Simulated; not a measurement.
Input:

Input:
```yaml
crystal:
  periodic: [false, false, false]
  atoms:
    - {symbol: N, position_ang: [-1.09895445, 0.24210559, 0.04933160]}
    - {symbol: C, position_ang: [0.18292093, 0.38685930, -0.06554635]}
    - {symbol: O, position_ang: [1.06504916, -0.54321309, -0.00639096]}
    - {symbol: H, position_ang: [-1.55012573, -0.65357977, 0.20314888]}
    - {symbol: H, position_ang: [-1.70318167, 1.05336799, -0.01456906]}
    - {symbol: H, position_ang: [0.59089722, 1.37957484, -0.22917117]}
    - {symbol: H, position_ang: [0.73717246, -1.44955323, 0.13967593]}
basis:
  gaussian:
    orbitals: def2-TZVP
hamiltonian:
  xc: {name: r2SCAN}
total_charge: 1
relax: {f_tol: 0.003, max_steps: 100}
```

Question: Predict the final energy.

Answer: -170.20143 Eh (r2SCAN/def2-TZVP). The basis has 117 functions.

It need not be the lowest isomer of its formula.
